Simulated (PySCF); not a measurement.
System: C2H6, charge 1, multiplicity 2. It need not be the lowest isomer of its formula. 
Geometry from a B3LYP-D3(BJ)/def2-TZVP (unnamed code) optimisation:
SMILES: [CH3+].[CH3]
```xyz
8

C     -0.0006    -0.0015     0.9919
C      0.0006     0.0015    -0.9919
H      1.0753     0.0025     1.1337
H     -0.5423     0.9279     1.1342
H     -0.5349    -0.9357     1.1313
H      0.5349     0.9357    -1.1313
H     -1.0753    -0.0025    -1.1337
H      0.5423    -0.9279    -1.1342
```
Charge +1, spin multiplicity 2.

Dispersion corrections to the total energy (kcal/mol) from the dftd3 and dftd4 libraries through PySCF: D3(BJ) without and D4 with the three-body term, each with the damping fitted for the functional named.

| functional | D3(BJ) | D4 |
|---|---|---|
| r2SCAN | -0.55 | -0.31 |
| PBE0 | -1.75 | -1.05 |
| B2GP-PLYP | -1.01 | [?] |
| HSE06 | [?] | -0.95 |
| TPSSh | -2.34 | -1.58 |
| PW6B95 | -0.85 | -1.12 |
| TPSS | [?] | -1.75 |

Q: Fill in the missing entries.

A: 
- B2GP-PLYP, D4: -0.51
- HSE06, D3(BJ): -1.17
- TPSS, D3(BJ): -2.62
